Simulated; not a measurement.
Consider the formal exchange of groups at the Al–C bond: `[AlH2]/[CH]=[CH]/[SnH3]` + `FC1N[SiH2]1` → `F[C@H]1N[Si@@H]1[AlH2]` + `C=[CH][SnH3]`.

Gas-phase electronic energies from the program, PBE0-D4/def2-TZVP geometries. CCSD(T)/CBS adds triple-zeta CCSD(T) − MP2 to the extrapolated MP2 energy (def2 sets, frozen cores). DFT in def2-TZVPP. def2 core potentials past Kr. For Sn outer-core shells are correlated without core-valence functions, which leaves a few kJ/mol of doubt a bond.

```json
{"species": "`[AlH2]/[CH]=[CH]/[SnH3]`", "PBE0 energy (Eh)": "-536.89717"}
{"species": "`FC1N[SiH2]1`", "PBE0 energy (Eh)": "-484.32171"}
{"species": "`F[C@H]1N[Si@@H]1[AlH2]`", "PBE0 energy (Eh)": "-727.23202"}
{"species": "`C=[CH][SnH3]`", "PBE0 energy (Eh)": "-293.99217"}
```

(1) Work out ΔE.

Largest T1 diagnostic among the species: 0.015.

Results:

(1) ΔE = (-727.23202) + (-293.99217) − (-536.89717) − (-484.32171) = -0.00531 Eh = -0.14 eV. CCSD(T)/CBS gives -0.05 eV.

In def2-TZVPP, CCSD(T) changes the Hartree–Fock value by −0.13 eV (the triples alone add −0.02 eV) and MP2 changes it by −0.04 eV. From PBE to PBE0 (25 % exact exchange), in def2-TZVPP and without D4, ΔE moves by +0.06 eV.

Wall-clock times of runs on species here (8 to 11 atoms): PBE0-D4/def2-TZVPP single point (4 runs), 1.6 to 3.7 s each; CCSD(T)/def2-TZVPP single point (4 runs), 27 s to 3.4 min each. They ran on 2 to 4 threads of Arm Neoverse V1 (where recorded). Some hosts were shared, and the program was a development build.
